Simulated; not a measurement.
Ideal-gas functions of `FC1C(F)(F)C1(F)F` at 600 K and 1 bar, from a frequency run at PBE0-D4/def2-TZVP.

Molar mass 132.03 g/mol, point group Cs (symmetry number 1), electronic degeneracy 1, moments of inertia 222.41, 237.156, 308.961 u Å². Harmonic wavenumbers (cm⁻¹, unscaled): 148, 156, 209, 256, 292, 435, 442, 541, 614, 704, 803, 853, 997, 1030, 1211, 1259, 1292, 1319, 1356, 1573, 3171.

Use S(trans) = R[1.5 ln M + 2.5 ln T − 1.1517]; rotational temperatures θ = 24.2544 K / I; S(rot) = R[ln(√π/σ · √(T³/θAθBθC)) + 1.5]; for each mode x = 1.438777 ν̃/T, S = R[x/(eˣ − 1) − ln(1 − e⁻ˣ)] and H = RT x/(eˣ − 1); 1 cm⁻¹ = 0.0119627 kJ/mol; R = 8.31446 J/(mol·K).

Problem. By hand: the entropy, in J/(mol·K).

Solution. Translation 184.3. Rotation: θ = 0.1091, 0.1023, 0.0785 K, giving 126.3. Vibration, mode by mode: 16.97, 16.54, 14.14, 12.50, 11.45, 8.33, 8.21, 6.71, 5.81, 4.88, 4.04, 3.68, 2.80, 2.63, 1.87, 1.71, 1.60, 1.52, 1.42, 0.93, 0.04, in all 127.8. Electronic 0.0. Sum 438.4 J/(mol·K).

Problem. By hand: H − E and G − E in kJ/mol, counted from the electronic energy.

Solution. Zero-point energy ½ × 18661 × 0.0119627 = 111.6; thermal vibration 41.0; translation, rotation and pV give 4 RT = 20.0. H − E = 172.6 kJ/mol, and G − E = 172.6 − 600 × 438.4/1000 = -90.4 kJ/mol.

Vibration gives 29 % of the entropy, 17.0 J/(mol·K) of it from the mode under 150 cm⁻¹: soft modes count most, and the harmonic formula is weakest for them.

Wall-clock times of runs on this molecule (9 atoms): PBE0-D4/def2-TZVP relaxation, 28 s; PBE0-D4/def2-TZVP vibrational analysis, 3.2 min. They ran on 4 threads of Arm Neoverse V1. The hosts were shared, and the program was a development build.
